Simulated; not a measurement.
Reactions of C2H6BFS, SMILES `CB(S)CF`.

Calculated with an electronic-structure code (gas phase, PBE0-D4/def2-TZVP geometries, no zero-point term in ΔE). CCSD(T)/CBS adds triple-zeta CCSD(T) − MP2 to the extrapolated MP2 energy (def2 sets, frozen cores). This one scheme is used for every species. Functionals use def2-TZVPP. Elements past krypton have def2 core potentials. For Br, Se, Sn, Zr outer-core shells are correlated without core-valence functions, which leaves a few kJ/mol of doubt a bond. Scalar relativity is left out up to krypton. One conformer a species, not always the lowest.

| reaction | CCSD(T)/CBS(def2) (kJ/mol) |
| --- | --- |
| `CB(S)CF` + `BO` → `BOCF` + `CBS` | ? |
| `CB(S)CF` + `[SH][SnH3]` → `CBS` + `F[CH2][SnH2][SH]` | 28 |
| `CB(S)CF` + H₂S → `FCS` + `CBS` | 42 |
| `CB(S)CF` + `B[SiH2]CBr` → `CB(Br)CF` + `B[SiH2]CS` | -6 |
| `CB(S)CF` + `ClCC=[Se]` → `CB(S)CCl` + `FCC=[Se]` | ? |
| `CB(S)CF` + `[CH3][ZnH]` → `CBCF` + `S[CH2][ZnH]` | 152 |
| `CB(S)CF` + `CC1CO1` → `CB(C)S` + `FCC1CO1` | ? |
| `CB(S)CF` + `NC[SiH3]` → `CB(S)C[SiH3]` + `NCF` | -84 |
| `CB(S)CF` + `[SH][Zr]([SH])([SH])[Cl]` → `CB(Cl)CF` + `[SH][Zr]([SH])([SH])[SH]` | 55 |
| `CB(S)CF` + `N[SiH](F)CCl` → `CB(N)S` + `FC[SiH](F)CCl` | -20 |

Question: Fill in the missing values. (Estimate.)

Answer: The calculation gave: `CB(S)CF` + `BO` → `BOCF` + `CBS`: +52.2 kJ/mol; `CB(S)CF` + `ClCC=[Se]` → `CB(S)CCl` + `FCC=[Se]`: -8.6 kJ/mol; `CB(S)CF` + `CC1CO1` → `CB(C)S` + `FCC1CO1`: -10.9 kJ/mol.

Largest T1 diagnostic: 0.019, for `[SH][Zr]([SH])([SH])[SH]`.

Wall-clock times of runs on species here (3 to 14 atoms): PBE0-D4/def2-TZVPP single point (29 runs), 0.25 to 11 s each on 2 to 4 threads, plus one NVIDIA H100 GPU for one of the runs; PBE0-D4/def2-TZVP vibrational analysis (23 runs), 2.9 s to 4.1 min each on 2 to 4 threads, plus one NVIDIA H100 GPU for 2 of the runs. They ran on various AMD EPYC, Arm Neoverse and Intel Xeon processors (where recorded). Some hosts and some GPUs were shared, so the times are rough. The program was a development build.
